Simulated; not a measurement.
All-electron atom: Ar2+ in [He] 2s2 2p5 3s2 3p4 4p1 (not the ground configuration). All-electron calculation, scalar-relativistic Kohn-Sham, PBE, spin-polarised, spherical densities, finite nucleus; open shells are filled with parallel spins first; Fermi nuclear charge, rms radius 3.4274 fm. Program: a radial shooting solver on a logarithmic mesh with Libxc functionals.

Unscreened Slater integrals over Kohn-Sham orbitals (hartree). They are taken over the spin-up orbitals. Empty in this configuration: 3d.

| integral | value |
|---|---|
| F0(4p,4p) | 0.24552 |
| F2(4p,4p) | 0.13242 |
| F0(4p,3p) | 0.31337 |
| F2(4p,3p) | 0.074478 |
| G0(4p,3p) | 0.019318 |
| G2(4p,3p) | 0.023199 |
| F0(4p,3s) | 0.31558 |
| G1(4p,3s) | 0.023818 |
| F0(4p,2p) | 0.34455 |
| F2(4p,2p) | 0.026030 |
| G0(4p,2p) | 0.0095589 |
| G2(4p,2p) | 0.010230 |
| F0(4p,3d) | 0.30715 |
| F2(4p,3d) | 0.085581 |
| G1(4p,3d) | 0.034003 |
| G3(4p,3d) | 0.030731 |
| F0(3p,3p) | 0.68404 |
| F2(3p,3p) | 0.34733 |
| F0(3p,3s) | 0.70497 |
| G1(3p,3s) | 0.47155 |
| F0(3p,2p) | 0.92476 |
| F2(3p,2p) | 0.17930 |
| G0(3p,2p) | 0.071287 |
| G2(3p,2p) | 0.073414 |
| F0(3p,3d) | 0.63155 |
| F2(3p,3d) | 0.30756 |
| G1(3p,3d) | 0.38301 |
| G3(3p,3d) | 0.23409 |
| F0(3s,3s) | 0.72822 |
| F0(3s,2p) | 0.96412 |
| G1(3s,2p) | 0.078790 |
| F0(3s,3d) | 0.64942 |
| G2(3s,3d) | 0.29428 |
| F0(2p,2p) | 2.5109 |
| F2(2p,2p) | 1.1751 |
| F0(2p,3d) | 0.80417 |
| F2(2p,3d) | 0.14047 |
| G1(2p,3d) | 0.096407 |
| G3(2p,3d) | 0.054469 |
| F0(3d,3d) | 0.59014 |
| F2(3d,3d) | 0.28376 |
| F4(3d,3d) | 0.17888 |

Derived for the open shells (J is the average intra-shell exchange parameter used in DFT+U). 2p: J = F2/5 = 0.2350 hartree. 3p: J = F2/5 = 0.06947 hartree; in LS coupling 1D lies 6 F2/25 = 0.08336 hartree above 3P. 4p: J = F2/5 = 0.02648 hartree.

Timing: the calculation behind this took 0.19 s of wall time on one thread (processor not recorded).
